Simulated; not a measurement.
Calculated with an electronic-structure code (gas phase, PBE0-D4/def2-TZVP geometries, no zero-point term in ΔE). CBS: MP2 limit from def2 TZ/QZ plus the TZ coupled-cluster correction, frozen cores. For Ga outer-core shells are correlated without core-valence functions, which leaves a few kJ/mol of doubt a bond. Scalar relativity is left out up to krypton. One conformer a species, not always the lowest.

Consider the formal exchange of groups at a Ga–N bond: `[GaH2][N]1BC1` + `CCO` → `O[CH2][GaH2]` + `CN1BC1`.

```tsv
species	CCSD(T)/CBS(def2) energy (Eh)
`[GaH2][N]1BC1`	-2044.47092
`CCO`	-154.88256
`O[CH2][GaH2]`	-2040.12994
`CN1BC1`	-159.17491
```

Problem. Work out ΔE.

Solution. ΔE = (-2040.12994) + (-159.17491) − (-2044.47092) − (-154.88256) = 0.04863 Eh = +127.7 kJ/mol.

Largest T1 diagnostic among the species: 0.014.

From BLYP to BHLYP (50 % exact exchange), in def2-TZVPP and without D4, ΔE moves by +10.0 kJ/mol. In def2-TZVPP, CCSD(T) changes the Hartree–Fock value by −7.1 kJ/mol (the triples alone add −0.2 kJ/mol) and MP2 changes it by −3.5 kJ/mol. Leaving LDA and LC-ωPBE aside and taking each functional with its dispersion term where it has one, the values, not all of them listed here, spread over 17.2 kJ/mol, from revPBE-D4 to B97M-V.

Wall times of runs on species here (8 to 10 atoms): revPBE-D4/def2-TZVPP single point (4 runs), 1.3 to 2.9 s each; PBE0-D4/def2-TZVP vibrational analysis (4 runs), 63 s to 3.1 min each. They ran on 2 threads of various Arm Neoverse and Intel Xeon processors (where recorded). Some hosts were shared with other jobs. The program was a development build.
